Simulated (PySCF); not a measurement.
Spinor energies of Po(4+) (polonium, charge +4)

Start: [Xe] 4f14 5d10 6s2. Calculated with PySCF 2.14 in x2c-QZVPPall-2c (16s16p12d7f1g, 182 functions): generalised Hartree-Fock with the X2C-1e Hamiltonian and a Gaussian nucleus; one run each with spin-orbit coupling (SO) switched off, then screened by Boettger's factors.

| spinor shell | electrons | ε, spin-free (eV) | ε, screened SO (eV) | weight of nominal j (screened SO) | rms radius, screened SO (bohr) |
| --- | --- | --- | --- | --- | --- |
| 1s1/2 | 2 | -93687.1 | -93642.5 | 1.000 | 0.0175 |
| 2s1/2 | 2 | -17106.4 | -17092.3 | 1.000 | 0.0706 |
| 2p1/2 | 2 | -14622.2 | -16407.5 | 1.000 | 0.0596 |
| 2p3/2 | 4 | -14622.2 | -13945.6 | 1.000 | 0.0681 |
| 3s1/2 | 2 | -4258.5 | -4254.0 | 1.000 | 0.180 |
| 3p1/2 | 2 | -3540.7 | -3945.0 | 1.000 | 0.172 |
| 3p3/2 | 4 | -3540.7 | -3384.2 | 1.000 | 0.189 |
| 3d3/2 | 4 | -2815.9 | -2885.2 | 1.000 | 0.165 |
| 3d5/2 | 6 | -2815.9 | -2766.8 | 1.000 | 0.170 |
| 4s1/2 | 2 | -1062.7 | -1061.4 | 1.000 | 0.393 |
| 4p1/2 | 2 | -823.58 | -925.17 | 1.000 | 0.396 |
| 4p3/2 | 4 | -823.58 | -784.04 | 1.000 | 0.431 |
| 4d3/2 | 4 | -547.06 | -562.81 | 1.000 | 0.437 |
| 4d5/2 | 6 | -547.06 | -535.75 | 1.000 | 0.448 |
| 4f5/2 | 6 | -242.33 | -245.35 | 1.000 | 0.463 |
| 4f7/2 | 8 | -242.33 | -239.12 | 1.000 | 0.469 |
| 5s1/2 | 2 | -237.81 | -237.57 | 1.000 | 0.865 |
| 5p1/2 | 2 | -167.05 | -187.29 | 1.000 | 0.922 |
| 5p3/2 | 4 | -167.05 | -159.26 | 1.000 | 1.01 |
| 5d3/2 | 4 | -82.977 | -85.207 | 1.000 | 1.21 |
| 5d5/2 | 6 | -82.977 | -81.414 | 1.000 | 1.25 |
| 6s1/2 | 2 | -56.974 | -56.989 | 1.000 | 2.03 |

| quantity | spin-free | screened SO |
| --- | --- | --- |
| E (hartree) | -22172.15609 | -22217.06628 |
| M_J | 0 | 0 |
| ⟨J²⟩ | 0.000 | 0.000 |
| ⟨L²⟩ | 0.000 | 0.221 |
| ⟨S²⟩ | 0.000 | 0.221 |

Breit and QED terms are absent; they matter most for the inner s and p1/2 levels.

Densities and radii are taken from the X2C orbitals without a picture-change correction, which distorts them close to the nucleus.

Without spin-orbit coupling the j labels of p, d and f shells carry no meaning; the spin-free column gives the mean over the occupied spinors of each nl shell.

Run times: of two timed runs behind this, the shorter took 14 s of wall time and the longer 18 s, on 4 threads of Arm Neoverse N1. The hosts were shared with other jobs. Work shared with other runs, such as the integrals, isn't counted.
